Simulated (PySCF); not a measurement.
## Calculated NMR data

All values are calculated (PySCF): PBE0/pcSseg-1 with gauge-including orbitals, B3LYP/pcJ-1 coupling constants (spin–dipole term left out of most H,H and C,H couplings), coordinates at the GFN2-xTB level. One averaged value for each set of equivalent atoms, one conformer, no solvent, relativity neglected.

Chemical shifts δ = σref − σ; 1H (31.72 ppm), 13C (186.93 ppm) vs TMS, all at this level. Multiplet labels drop J under 1 Hz and among equivalent protons, and merge close values. Unscaled 3J(H,H) run several per cent high. Where no couplings were computed, multiplicities follow the n + 1 count of equivalent neighbours, and m marks all less simple cases (inequivalent or close neighbours, rings, F or P nearby). One-bond C–F couplings are unscaled and too large by tens of Hz. Shifts are as computed. Against solution values, carbons near 30 ppm lie about +3 ppm off and those near 130 ppm about +5 ppm. Of 1211 compounds with measured shifts, 218 miss one by over three times the rms of a fit or turn the order of signals round; such compounds aren't used in these exercises. OH and NH positions are gas-phase values without hydrogen bonding to other molecules.

Compound 1 (C$_{6}$H$_{6}$O$_{3}$). 1H NMR (500 MHz, computed): δ 7.82 (s, 1H), 3.26 (s, 2H), 2.19 (s, 3H). 13C{1H} NMR (computed): δ 193.8 (C), 178.6 (C), 160.0 (CH), 125.4 (C), 36.2 (CH2), 31.8 (CH3). Structure: `O=C1OC=C(C(C)=O)C1`.

Compound 2 (C$_{3}$H$_{5}$F$_{3}$O). 1H NMR (500 MHz, computed): δ 4.27 (qq, J = 6.8, 5.8 Hz, 1H), 1.55 (br s, 1H), 1.47 (dq, J = 6.8, 1.0 Hz, 3H). 13C{1H} NMR (computed): δ 135.0 (q, J = 351.3 Hz), 73.0 (q, J = 30.3 Hz), 16.9. Structure: CF3CH(OH)CH3.

Wall times: PBE0/pcSseg-1 NMR shielding (2 runs, 12 to 15 atoms), 14 to 72 s each; B3LYP/pcJ-1 indirect spin-spin coupling (12 atoms), 62 s. They ran on one thread (processor not recorded). Each time covers all that its run computed.
